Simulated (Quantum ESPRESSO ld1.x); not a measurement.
All-electron atom: U+ in [Rn] 5f3 7s2. All-electron calculation, non-relativistic Kohn-Sham, revPBE, spin-unpolarised, spherical densities, point nucleus; relativity is left out, which matters for an element this heavy. Program: ld1.x of Quantum ESPRESSO 7.5.

Unscreened Slater integrals over Kohn-Sham orbitals (eV).

\begin{tabular}{lr}
integral & value \\ \hline
F0(7s,7s) & 5.8905 \\
F0(7s,5f) & 7.4728 \\
G3(7s,5f) & 0.35373 \\
F0(7s,6p) & 7.2133 \\
G1(7s,6p) & 0.51991 \\
F0(7s,6s) & 7.3019 \\
G0(7s,6s) & 0.30845 \\
F0(7s,5d) & 7.6508 \\
G2(7s,5d) & 0.20751 \\
F0(5f,5f) & 19.180 \\
F2(5f,5f) & 9.5498 \\
F4(5f,5f) & 6.2233 \\
F6(5f,5f) & 4.5623 \\
F0(5f,6p) & 14.861 \\
F2(5f,6p) & 6.4444 \\
G2(5f,6p) & 4.0191 \\
G4(5f,6p) & 3.0118 \\
F0(5f,6s) & 16.068 \\
G3(5f,6s) & 4.2593 \\
F0(5f,5d) & 22.380 \\
F2(5f,5d) & 10.680 \\
F4(5f,5d) & 6.8884 \\
G1(5f,5d) & 12.729 \\
G3(5f,5d) & 7.8687 \\
G5(5f,5d) & 5.6135 \\
F0(6p,6p) & 13.048 \\
F2(6p,6p) & 7.1743 \\
F0(6p,6s) & 13.732 \\
G1(6p,6s) & 9.4497 \\
F0(6p,5d) & 16.001 \\
F2(6p,5d) & 5.0712 \\
G1(6p,5d) & 1.3279 \\
G3(6p,5d) & 1.3200 \\
F0(6s,6s) & 14.572 \\
F0(6s,5d) & 17.550 \\
G2(6s,5d) & 1.9336 \\
F0(5d,5d) & 27.808 \\
F2(5d,5d) & 14.783 \\
F4(5d,5d) & 10.083 \\
\end{tabular}

Derived for the open shells (J is the average intra-shell exchange parameter used in DFT+U). 5f: F4/F2 = 0.652, F6/F2 = 0.478, J = (286 F2 + 195 F4 + 250 F6)/6435 = 0.7903 eV.

Cost: the calculation behind this took 0.8 s (wall time) on one thread (processor not recorded).
